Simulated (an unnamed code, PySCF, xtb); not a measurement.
Reaction R1 + R2 → P1, each structure at its B3LYP-D3(BJ)/def2-TZVP stationary point, reached from a drawn start (curvature not checked).
R1: H2O (SMILES O), charge 0, multiplicity 1.
R2, H4MoO5 (SMILES O.[O]=[Mo](=[O])([OH])[OH]) (charge 0, multiplicity 1):
```xyz
10

Mo     0.3854    -1.0642     0.0768
O      1.1870     0.1433     0.9681
O      1.5091    -2.0719    -0.6836
O     -0.6412    -0.1930    -1.2064
O     -0.7080    -2.0724     1.2327
H     -0.7477     0.7772    -1.0548
H     -0.7408    -3.0352     1.2302
O     -0.4287     2.3454    -0.2364
H     -0.0688     3.0939    -0.7234
H      0.2538     2.0768     0.3970
```
P1, H6MoO6 (SMILES O.O.[O]=[Mo](=[O])([OH])[OH]) (charge 0, multiplicity 1):
```xyz
13

Mo    -0.386     0.305     0.508
O      0.165     1.342     1.735
O      0.917    -0.149    -0.504
O     -1.891     0.957    -0.418
O     -0.951    -1.274     1.294
H     -1.820     1.822    -0.843
H     -0.598    -2.097     0.876
O      0.310     2.669    -0.755
H      1.066     2.319    -1.243
H      0.672     3.042     0.059
O      0.456    -3.033    -0.233
H      1.123    -3.623     0.133
H      0.936    -2.278    -0.609
```

P less R. No zero-point or thermal terms; no spin–orbit coupling. One arrangement of each flexible species, with no search for the lowest. No counterpoise correction.

Codes used: the unnamed code with Gaussian orbitals; PySCF for the D3/D4 terms; xtb for the GFN methods. All values are computed, each at the level named. Elements past Kr take the def2 small-core potentials, without spin–orbit coupling.

Problem. One of these levels gives -30.0 kJ/mol for the reaction energy. Name it.
(A) revPBE/def2-TZVPPD
(B) revPBE-D4/def2-TZVPPD
(C) GFN1-xTB
(D) PBE/def2-TZVPPD

Solution. B, revPBE-D4/def2-TZVPPD. The others give -49.5 (GFN1-xTB), -26.1 (PBE/def2-TZVPPD), -10.3 (revPBE/def2-TZVPPD)
